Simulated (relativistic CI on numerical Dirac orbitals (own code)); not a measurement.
## Radial parameters of Fr⁷⁵⁺

Calculated at this level of theory: Dirac-Coulomb-Breit CI, KLI orbitals optimised for each configuration, model QED, unscaled Slater integrals (own radial code, finite nucleus).

Slater integrals F^k, G^k are unscaled and averaged over j, outside the closed core [Ne]; ζ comes from projecting the Hamiltonian with its Breit term on Σ l·s of the shell.

- 3s.3p: G^1(3s,3p) = 843790, ζ(3p) = 4.3439e+06 cm⁻¹; <r>(3s) = 0.1475, <r^2>(3s) = 0.02498, <r>(3p) = 0.1465, <r^2>(3p) = 0.02497 (bohr units).
- 3p2: F^2(3p,3p) = 657660, ζ(3p) = 4.344e+06 cm⁻¹; <r>(3p) = 0.1466, <r^2>(3p) = 0.025 (bohr units).
- 3s.3d: G^2(3s,3d) = 541760, ζ(3d) = 566820 cm⁻¹; <r>(3s) = 0.1475, <r^2>(3s) = 0.02499, <r>(3d) = 0.1307, <r^2>(3d) = 0.01968 (bohr units).

Averages of the first 10 configurations, taken without configuration mixing, which lowers the lowest level and can move excited configurations by several eV; other configurations of the list can lie among them:

```json
{"Configuration": "3s2", "Parity": "even", "States": "1", "Average energy above the lowest level (eV)": "4.3"}
{"Configuration": "3s.3p", "Parity": "odd", "States": "12", "Average energy above the lowest level (eV)": "739.2"}
{"Configuration": "3p2", "Parity": "even", "States": "15", "Average energy above the lowest level (eV)": "1503.4"}
{"Configuration": "3s.3d", "Parity": "even", "States": "20", "Average energy above the lowest level (eV)": "1364.6"}
{"Configuration": "3d2", "Parity": "even", "States": "45", "Average energy above the lowest level (eV)": "2740.1"}
{"Configuration": "3p.3d", "Parity": "odd", "States": "60", "Average energy above the lowest level (eV)": "2116.1"}
{"Configuration": "3p.4s", "Parity": "odd", "States": "12", "Average energy above the lowest level (eV)": "5549.3"}
{"Configuration": "3d.4s", "Parity": "even", "States": "20", "Average energy above the lowest level (eV)": "6159.5"}
{"Configuration": "3s.4s", "Parity": "even", "States": "4", "Average energy above the lowest level (eV)": "4794.2"}
{"Configuration": "3s.4p", "Parity": "odd", "States": "12", "Average energy above the lowest level (eV)": "5105.0"}
```

Time and hardware: the calculation behind this took 0.7 s on one thread (processor not recorded).
